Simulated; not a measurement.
## Molecular dynamics, step by step

C₄H₉NS₂ (SMILES CN(C)C.S=C=S), closed shell, HF/6-31G. Settings (timestep in fs, temperature in K; T counts 42 degrees of freedom):

```yaml
hamiltonian: {xc: hf}
md: {n_steps: 60, timestep: 0.5, temperature: 100, ensemble: nvt_nose_hoover, seed: 798, initial_velocities: maxwell_boltzmann}
```

Start (the SMILES describes the start alone):

C1  (1.467, 0.050, -0.620)
N2  (0.082, -0.071, -0.244)
C3  (-0.573, -1.146, -0.945)
C4  (-0.624, 1.176, -0.400)
H5  (1.948, 0.826, -0.019)
H6  (1.987, -0.893, -0.434)
H7  (1.603, 0.311, -1.686)
H8  (-0.049, -2.086, -0.758)
H9  (-0.611, -0.987, -2.039)
H10  (-1.600, -1.253, -0.585)
H11  (-0.139, 1.953, 0.195)
H12  (-1.652, 1.067, -0.045)
H13  (-0.660, 1.521, -1.450)
S14  (-1.704, -0.953, 2.802)
C15  (-0.391, -0.157, 3.001)
S16  (0.916, 0.641, 3.226)
(Å)

```tsv
step	time (fs)	potential energy less the start (meV)	kinetic energy (meV)	T (K)
0	0.00	0.0	181.0	100
4	2.00	19.7	161.9	89
8	4.00	20.8	160.9	89
12	6.00	-15.3	196.4	109
16	8.00	-17.1	199.0	110
20	10.00	-75.6	256.6	142
24	12.00	-48.8	230.2	127
28	14.00	-6.7	188.3	104
32	16.00	1.3	179.4	99
36	18.00	58.8	122.8	68
40	20.00	40.1	140.8	78
44	22.00	54.1	127.0	70
48	24.00	65.8	115.6	64
52	26.00	27.3	153.4	85
56	28.00	32.1	149.5	83
60	30.00	-12.6	193.6	107
```

Step 40, positions (Å) and forces (eV/Å):

| atom | x | y | z | Fx | Fy | Fz |
| --- | --- | --- | --- | --- | --- | --- |
| C1 | 1.505 | 0.058 | -0.685 | 0.072 | 0.176 | 0.497 |
| N2 | 0.084 | -0.039 | -0.318 | 0.564 | -0.876 | -0.660 |
| C3 | -0.596 | -1.225 | -0.904 | -0.144 | 0.584 | -0.485 |
| C4 | -0.622 | 1.232 | -0.398 | -0.260 | -0.179 | -0.070 |
| H5 | 1.960 | 0.830 | -0.058 | -0.059 | -0.287 | -0.254 |
| H6 | 2.025 | -0.881 | -0.478 | -0.309 | 0.284 | -0.089 |
| H7 | 1.687 | 0.333 | -1.732 | -0.221 | -0.139 | 0.137 |
| H8 | -0.068 | -2.149 | -0.631 | -0.203 | 0.624 | -0.031 |
| H9 | -0.640 | -1.171 | -2.020 | 0.061 | -0.059 | 0.820 |
| H10 | -1.631 | -1.296 | -0.542 | 0.636 | 0.114 | -0.069 |
| H11 | -0.081 | 1.992 | 0.162 | -0.058 | -0.208 | -0.172 |
| H12 | -1.581 | 1.093 | 0.074 | -0.265 | 0.202 | -0.010 |
| H13 | -0.793 | 1.608 | -1.420 | 0.182 | -0.212 | 0.258 |
| S14 | -1.767 | -0.994 | 2.783 | 1.313 | 0.854 | 0.356 |
| C15 | -0.407 | -0.152 | 3.028 | 0.377 | 0.091 | -0.034 |
| S16 | 0.976 | 0.674 | 3.270 | -1.688 | -0.969 | -0.195 |

Last step (60):

C1  (1.502, 0.063, -0.706)
N2  (0.104, -0.042, -0.379)
C3  (-0.594, -1.204, -0.881)
C4  (-0.634, 1.224, -0.402)
H5  (1.993, 0.822, -0.093)
H6  (1.977, -0.900, -0.500)
H7  (1.670, 0.296, -1.761)
H8  (-0.051, -2.089, -0.521)
H9  (-0.652, -1.257, -1.999)
H10  (-1.607, -1.248, -0.457)
H11  (-0.058, 1.976, 0.131)
H12  (-1.582, 1.134, 0.086)
H13  (-0.811, 1.602, -1.419)
S14  (-1.760, -0.989, 2.786)
C15  (-0.395, -0.152, 3.035)
S16  (0.960, 0.665, 3.288)
(Å)

Hardware: 2 CPU threads of an AMD EPYC 7R13, shared host. Wall time 2.5 min; peak host memory 1.1 GiB.
